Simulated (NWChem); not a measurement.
```
         SMILES            formula  geometry optimised at
-  ------------  -----------------  ---------------------
A       CS[Te]F            CH3FSTe          PBE0/def2-SVP
B  [O]=[Hf]=[O]               HfO2    PBE-D3(BJ)/def2-SVP
C      CO[Si]Cl  CH3ClOSi, singlet          PBE0/def2-SVP
D      CO[Si]Br  CH3BrOSi, singlet          PBE0/def2-SVP
```

Q: Rank by vertical ionisation energy (ΔSCF), lowest first, as NWChem gives it at B3LYP/def2-SVP; def2 core potentials past Kr. Flexible species stand in one conformer each, which need not be the lowest.

A: A (8.58 eV), B (8.87 eV), D (9.47 eV), C (9.70 eV)
